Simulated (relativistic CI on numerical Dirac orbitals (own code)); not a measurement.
Radial parameters of Sg24+

These numbers are calculated, not measured: Dirac-Coulomb-Breit CI, orbitals from a KLI potential per configuration, QED by a radiative potential, unscaled Slater integrals (own radial code, finite nucleus).

Slater integrals F^k, G^k are unscaled and averaged over j, outside the closed core [Xe] 4f14; ζ comes from projecting the Hamiltonian with its Breit term on Σ l·s of the shell.

- 5d¹⁰5f²6s²: F^2(5f,5f) = 150540, F^4(5f,5f) = 102420, F^6(5f,5f) = 77074, ζ(5f) = 12352 cm⁻¹; <r>(5f) = 0.6816, <r^2>(5f) = 0.5278 (bohr units).
- 5d¹⁰5f³6s: F^2(5f,5f) = 150070, F^4(5f,5f) = 102100, F^6(5f,5f) = 76824, ζ(5f) = 12183, G^3(5f,6s) = 55803 cm⁻¹; <r>(5f) = 0.6841, <r^2>(5f) = 0.5315, <r>(6s) = 0.8995, <r^2>(6s) = 0.897 (bohr units).
- 5d¹⁰5f²6s6p: F^2(5f,5f) = 150780, F^4(5f,5f) = 102600, F^6(5f,5f) = 77214, ζ(5f) = 12513, G^3(5f,6s) = 55505, F^2(5f,6p) = 97805, G^2(5f,6p) = 41254, G^4(5f,6p) = 35408, G^1(6s,6p) = 128430, ζ(6p) = 289660 cm⁻¹; <r>(5f) = 0.6805, <r^2>(5f) = 0.526, <r>(6s) = 0.8974, <r^2>(6s) = 0.8929, <r>(6p) = 0.9967, <r^2>(6p) = 1.105 (bohr units).

Averages of the first 10 configurations, taken without configuration mixing, which lowers the lowest level and can move excited configurations by several eV; other configurations of the list can lie among them:

| Configuration | Parity | States | Average energy above the lowest level (eV) |
| --- | --- | --- | --- |
| 5d¹⁰5f²6s² | even | 91 | 7.9 |
| 5d¹⁰5f³6s | odd | 728 | 16.8 |
| 5d¹⁰5f²6s6p | odd | 1092 | 82.4 |
| 5d¹⁰5f6s²6p | even | 84 | 73.8 |
| 5d¹⁰5f²6s6d | even | 1820 | 168.4 |
| 5d¹⁰5f6s²5g | odd | 252 | 184.8 |
| 5d¹⁰5f6s6p² | odd | 420 | 150.7 |
| 5d⁹5f³6s² | odd | 3640 | 196.0 |
| 5d¹⁰5f³6d | odd | 3640 | 177.5 |
| 5d¹⁰5f²6s6f | odd | 2548 | 247.3 |

Time and hardware: the calculation behind this needed 2.3 s (wall time) on one thread of Arm Neoverse V2. The host was shared with other jobs, which can slow a run.
